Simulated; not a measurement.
Results at the PBE0-D4/def2-TZVP geometry: size of the dipole moment (B3LYP/def2-TZVPP) 2.50 D; LUMO energy (B3LYP/def2-TZVPP) -0.07 eV; HOMO energy (PBE/def2-TZVPP) -7.05 eV.

Each molecule was computed in one conformer, which needn't be the lowest.

**Question.** Which molecule gave them?
A. `[OH][GeH2][OH]`
B. `[CH3][Ge]([NH2])([F])[Cl]`
C. `C[NH][GeH]([F])[Cl]`
D. `CC[O][GeH]([F])[F]`

**Answer.** A. The others give `[CH3][Ge]([NH2])([F])[Cl]`: 2.87, -0.26, -6.62; `CC[O][GeH]([F])[F]`: 3.09, -0.23, -7.04; `C[NH][GeH]([F])[Cl]`: 2.78, -0.32, -6.12.

B3LYP here is the variant with VWN-RPA as its local correlation; programs differ in this.

Wall times of runs on species here: PBE0-D4/def2-TZVP vibrational analysis (4 runs), 27 s to 5 min each. They ran on 2 to 4 threads of AMD EPYC 7R13 (where recorded), plus one NVIDIA H100 GPU for 2 of the runs. Some shared hosts and GPUs; development build.
